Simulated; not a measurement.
C₃H₅NSi. Charge 0, multiplicity 1. The bonds changed during the relaxation, so this is another structure than the one it started from.

```xyz
10

Si    1.186    1.246    0.062
C    -0.199    0.088    0.220
C    -1.401   -0.226    0.675
N    -2.206   -1.155    0.547
C    -0.742   -1.265   -0.321
H     2.470    0.608    0.454
H     0.894    2.388    0.962
H     1.341    1.735   -1.335
H    -0.277   -2.154    0.091
H    -1.065   -1.263   -1.356
```

Task: List the harmonic frequencies (cm⁻¹, unscaled) at PBE0-D4/def2-TZVP. (Estimate.)

Result: Computed: 4, 80, 162, 330, 485, 550, 660, 672, 785, 919, 928, 972, 984, 1054, 1058, 1089, 1471, 1487, 1883, 2209, 2220, 2246, 3133, 3254.

Wall time of a run on this molecule: PBE0-D4/def2-TZVP vibrational analysis, 2.8 min. It ran on 2 threads of AMD EPYC 7B13. Shared host; development build.
